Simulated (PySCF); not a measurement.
Match the calculated data to a structure.

All candidates are C9H7NSi.

- 1H NMR: chemical shifts (computed TMS as zero) by class: 7.65 (1 H), 7.62 (1 H), 7.47 (1 H), 7.39 (1 H), 6.37 (1 H), 4.97 (2 H) ppm [GIAO KT2/pcSseg-2]
- Polarisability: 135.7 au [CAM-B3LYP/def2-SVPD]
- NMR, other nuclei: isotropic shieldings of nuclei other than C and H, by class: -34 (1 N), 395 (1 Si) ppm [GIAO KT2/pcSseg-2]
- UV, strongest line: among the 10 lowest singlet transitions: S3 at 5.75 eV (216 nm, f = 1.050) [TDDFT CAM-B3LYP/def2-SVPD]
- Dipole: 4.61 D [CAM-B3LYP/def2-SVPD]
- 13C NMR: chemical shifts (computed TMS as zero) by class: 154.1 (1 C), 150.8 (1 C), 136.5 (1 C), 132.4 (1 C), 130.2 (1 C), 127.2 (1 C), 127.1 (1 C), 117.6 (1 C), 114.5 (1 C) ppm [GIAO KT2/pcSseg-2]
- Triplet: lowest triplet excitation (Tamm–Dancoff): 3.00 eV [TDA CAM-B3LYP/def2-SVPD]
- Rotational structure: rotational constants A, B, C: 2.771, 0.584, 0.485 GHz [PBE0-D3(BJ)/def2-SVP]
- UV, first state: lowest singlet excitation: 4.36 eV (284 nm, f = 0.042) [TDDFT CAM-B3LYP/def2-SVPD]

The electronic properties come from PySCF, for the isolated species, density fitting. Levels stand in brackets. Geometry: PBE0-D3(BJ)/def2-SVP; no solvent, vibrations or thermal averaging. NMR values are class means; diastereotopic atoms form classes of their own.

**Question.** Which candidate is it?
A. `N#CC1=Cc2ccccc2[SiH2]1`
B. `N#Cc1ccc2c(c1)C=C[SiH2]2`
C. `N#Cc1cccc2c1C=C[SiH2]2`
D. `N#C[Si@H]1C=Cc2ccccc21`
E. `N#Cc1cccc2c1[SiH2]C=C2`

**Answer.** B. It is `N#Cc1ccc2c(c1)C=C[SiH2]2`. Numbering: `[N:1]#[C:2][c:3]1[cH:4][cH:5][c:6]2[c:7]([cH:8]1)[CH:9]=[CH:10][SiH2:11]2`. Its formula, C9H7NSi, gives 8 degrees of unsaturation: 2 rings and 6 π bonds in the structure found (Kekulé form). 9 carbons fall into 9 classes; from least to most shielded: alkene CH carbon [C9] (154.1 ppm), substituted aromatic carbon [C7] (150.8 ppm), substituted aromatic carbon [C6] (136.5 ppm), aromatic CH carbon [C5] (132.4 ppm), aromatic CH carbon [C4] (130.2 ppm), alkene CH carbon [C10] (127.2 ppm), aromatic CH carbon [C8] (127.1 ppm), nitrile carbon [C2] (117.6 ppm), substituted aromatic carbon [C3] (114.5 ppm). Hydrogen classes from least to most shielded: 1 H on an aromatic CH carbon, C5 (7.65 ppm), 1 H on an alkene CH carbon, C9 (7.62 ppm), 1 H on an aromatic CH carbon, C8 (7.47 ppm), 1 H on an aromatic CH carbon, C4 (7.39 ppm), 1 H on an alkene CH carbon, C10 (6.37 ppm), 2 H on an SiH2 silicon, Si11 (4.97 ppm). The other shieldings belong to: -34 ppm, nitrile nitrogen [N1]; 395 ppm, SiH2 silicon [Si11]. S1 is mainly HOMO→LUMO (weight 0.89); the largest Löwdin shares of the orbital it empties are 0.20 on an alkene CH carbon, 0.14 on an aromatic CH carbon, 0.14 on an alkene CH carbon and 0.14 on a substituted aromatic carbon, of the orbital it fills 0.16 on a substituted aromatic carbon, 0.11 on an aromatic CH carbon and 0.10 on each of 2 atoms of one kind (substituted aromatic carbon). The optimised geometry has point group Cs and is an asymmetric top.

The others, at the same levels:
- `N#C[Si@H]1C=Cc2ccccc21` fails: its computed 1H shifts are 7.69 (1 H), 7.62 (1 H), 7.36 (1 H), 7.27 (1 H), 7.24 (1 H), 6.04 (1 H), 5.19 (1 H) ppm, strongest line among the 10 lowest singlet transitions is S4 at 6.00 eV (207 nm, f = 0.477) (against S3 at 5.75 eV) and static isotropic polarisability is 128.8 au (against 135.7 au).
- `N#Cc1cccc2c1C=C[SiH2]2` fails: its computed 13C shifts are 153.5 (1 C), 153.4 (1 C), 134.3 (1 C), 133.1 (1 C), 132.9 (1 C), 128.9 (1 C), 125.7 (1 C), 116.2 (1 C), 108.4 (1 C) ppm, 1H shifts are 8.18 (1 H), 7.67 (1 H), 7.49 (1 H), 7.17 (1 H), 6.47 (1 H), 4.97 (2 H) ppm and lowest singlet excitation is 4.54 eV (273 nm, f = 0.081) (against 4.36 eV).
- `N#CC1=Cc2ccccc2[SiH2]1` fails: its computed 13C shifts are 163.3 (1 C), 148.7 (1 C), 132.9 (1 C), 131.4 (1 C), 129.8 (1 C), 129.1 (1 C), 125.9 (1 C), 116.4 (1 C), 108.4 (1 C) ppm, 1H shifts are 7.86 (1 H), 7.61 (1 H), 7.38 (1 H), 7.35 (1 H), 7.31 (1 H), 5.04 (2 H) ppm and lowest singlet excitation is 4.19 eV (296 nm, f = 0.265) (against 4.36 eV).
- `N#Cc1cccc2c1[SiH2]C=C2` fails: its computed static isotropic polarisability is 132.1 au (against 135.7 au), rotational constant A is 1.363 GHz (against 2.771 GHz) and smallest rotational constant is 0.588 GHz (against 0.485 GHz).

Wall-clock times with 18 atoms in the input: TDDFT CAM-B3LYP/def2-SVPD (5 runs), 86 s to 2.5 min each; PBE0-D3(BJ)/def2-SVP geometry optimisation (2 runs), 2.2 to 2.3 min each; KT2/pcSseg-2 NMR shielding (4 runs), 2.9 to 3.7 min each. They ran on one thread of Arm Neoverse V2. The times give a sense of scale, and aren't a controlled comparison. The hosts were shared with other jobs, which can slow a run.
